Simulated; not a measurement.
Dispersion coefficients C6 (hartree bohr^6) between ground-configuration atoms and ions, from the Casimir-Polder integral (3/pi) of alpha_A(iw) alpha_B(iw). All-electron calculation, non-relativistic Kohn-Sham, exchange-only LDA, spin-polarised, spherical densities, point nucleus; open shells are filled with parallel spins first (spin-orbit coupling, left out, can overturn this in heavy ions). Program: a radial shooting solver on a logarithmic mesh with Libxc functionals. Response by self-consistent Sternheimer equations with the Hartree and adiabatic exchange-only LDA kernel. For heavy and open-shell atoms this level of theory can miss by tens of per cent.

\begin{tabular}{lrrrrrrr}
C6 & Tc2+ & Bh & Rb & Ac & Mo2+ & Pr2+ & Hs \\ \hline
Tc2+ & 50.62 &  &  &  &  &  &  \\
Bh & 252.3 & 1974 &  &  &  &  &  \\
Rb & 297.1 & 2997 & 5341 &  &  &  &  \\
Ac & 382.7 & 3361 & 5414 & 5870 &  &  &  \\
Mo2+ & 53.76 & 276.3 & 330.5 & 422.6 & 57.23 &  &  \\
Pr2+ & 60.13 & 296.9 & 351.8 & 450.5 & 63.79 & 71.53 &  \\
Hs & 231.9 & 1736 & 2555 & 2922 & 253.3 & 272.9 & 1535 \\
\end{tabular}

Static polarisabilities (bohr^3): Tc2+ ([Kr] 4d5) 9.362, Bh ([Rn] 5f14 6d5 7s2) 144.1, Rb ([Kr] 5s1) 351.0, Ac ([Rn] 6d1 7s2) 282.2, Mo2+ ([Kr] 4d4) 10.66, Pr2+ ([Xe] 4f3) 11.42, Hs ([Rn] 5f14 6d6 7s2) 114.1. The combination rule 2 Ca Cb / ((alpha_b/alpha_a) Ca + (alpha_a/alpha_b) Cb) gives 245.6 for Mo2+-Bh, against 276.3 from the integral.

Timing: 7 timed runs behind this took 2 to 7.7 s of wall time each (median 5.1 s), on one thread (processor not recorded).
